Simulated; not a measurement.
C2H9BSSi can be A, `CBC[SiH2]S`, or B, `CB(S)C[SiH3]`.

Computed with an electronic-structure code on PBE0-D4/def2-TZVP structures; ΔE is electronic, products minus reactants. CCSD(T)/CBS is the MP2 limit (def2-TZVPP, def2-QZVPP) plus CCSD(T) − MP2 in def2-TZVPP, frozen cores. Functionals use def2-TZVPP. B3LYP here is the variant with VWN-RPA as its local correlation; programs differ in this. Each species was taken in one conformer, which may not be the lowest.

Which isomer does CCSD(T)/CBS put lower? Give the gap. (Best estimate.)

The program gave: B, by 7.2 kcal/mol.

Give E(B) − E(A) in kcal/mol with B3LYP-D4, HF/def2-TZVPP, r2SCAN-D4, B3LYP, CCSD/def2-TZVPP, CCSD(T)/def2-TZVPP, MP2/def2-TZVPP. (Best estimate.)

Computed: B3LYP-D4 -7.4, HF/def2-TZVPP -5.9, r2SCAN-D4 -7.4, B3LYP -7.3, CCSD/def2-TZVPP -7.5, CCSD(T)/def2-TZVPP -8.0, MP2/def2-TZVPP -7.8. None reverses the order clearly.

Largest T1 diagnostic: 0.012.

In def2-TZVPP, CCSD(T) changes the Hartree–Fock value by −2.1 kcal/mol (the triples alone add −0.4 kcal/mol) and MP2 changes it by −2.0 kcal/mol.

Wall times of runs on species here (14 atoms): PBE0-D4/def2-TZVPP single point (2 runs), 5.5 s each; CCSD(T)/def2-TZVPP single point (2 runs), 15 to 17 min each. They ran on 4 threads of Arm Neoverse V1 or Arm Neoverse V2. The hosts were shared, so the times are rough. The program was a development build.
